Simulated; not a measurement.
Reactions of C$_{2}$H$_{5}$FZn, SMILES `FC[CH2][ZnH]`.

Program: an electronic-structure code. Geometries: PBE0-D4/def2-TZVP. ΔE: electronic, gas phase. CBS: MP2 limit from def2 TZ/QZ plus the TZ coupled-cluster correction, frozen cores. This one scheme is used for every species. DFT in def2-TZVPP. Triplets are unrestricted, without spin–orbit coupling. For Ge outer-core shells are correlated without core-valence functions, which leaves a few kJ/mol of doubt a bond. Scalar relativity is left out up to krypton. One conformer a species, not always the lowest. Close contacts that the SMILES don't draw, and that count in the energies: Zn···S 2.78 Å in `SC[O][ZnH]`; Zn···N 2.48 Å in `NC[CH2][ZnH]`.

```csv
reaction,PBE-D4 (kJ/mol),CCSD(T)/def2-SVP (kJ/mol),ωB97X-V (kJ/mol),CCSD(T)/CBS(def2) (kJ/mol)
`FC[CH2][ZnH]` → `[CH]F` + `[CH3][ZnH]`,385,372,377,370
`FC[CH2][ZnH]` + `[OH][GeH3]` → `[ZnH][O][GeH3]` + `CCF`,-73,-96,-82,-84
`FC[CH2][ZnH]` + `N=C(O)O` → `OC(O)=[N][ZnH]` + `CCF`,-53,-56,-55,-56
`FC[CH2][ZnH]` + `OCS` → `SC[O][ZnH]` + `CCF`,-95,-104,-94,-97
`FC[CH2][ZnH]` → `[CH2]` (triplet) + `F[CH2][ZnH]`,474,463,482,472
`FC[CH2][ZnH]` + NH₃ → `NC[CH2][ZnH]` + H–F,-4,-15,-1,-12
`FC[CH2][ZnH]` + NH₃ → `N[CH2][ZnH]` + `CF`,75,74,77,79
```

Largest T1 diagnostic: 0.018, for `[CH]F`.

Wall times of runs on species here (2 to 11 atoms): CCSD(T)/def2-SVP single point (9 runs), 0.15 to 1.4 s each; PBE0-D4/def2-TZVP vibrational analysis (17 runs), 1.2 s to 2.6 min each. They ran on 2 to 4 threads of various AMD EPYC, Arm Neoverse and Intel Xeon processors (where recorded). Some hosts were shared, so the times are rough. The program was a development build.
